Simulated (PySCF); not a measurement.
Al(H)(OH)2(AsH3) (AlAsH₆O₂), SMILES [AsH3].[AlH]([OH])[OH] (of its parts, which are bonded in the computed structure), neutral, multiplicity 1.

Coordinates come from a B3LYP-D3(BJ)/def2-SVP optimisation. The structure was generated by enumeration; whether it is a known compound was not checked. The values are those of a single conformer.

Method: IEF-PCM-ωB97X/def2-SVP (PySCF 2.14.0).

The values are the electrostatic part of the solvation free energy, E(continuum) − E(gas) at the gas-phase geometry, in a cavity of scaled van der Waals radii (PySCF's table); cavitation and dispersion terms are not included. A continuum can't describe solvent molecules that bind to the metal. In vacuum the orbital gap is 12.16 eV. The dipole moment in vacuum is 2.84 D.

Computed values in water (ε = 78.36), acetone (ε = 20.49), dichloromethane (ε = 8.93):
```tsv
solvent	ε	ΔG(elec) (kcal/mol)	dipole (D)	gap (eV)
water	78.36	-9.9	3.58	12.46
acetone	20.49	-9.4	3.54	12.45
dichloromethane	8.93	-8.5	3.47	12.43
```
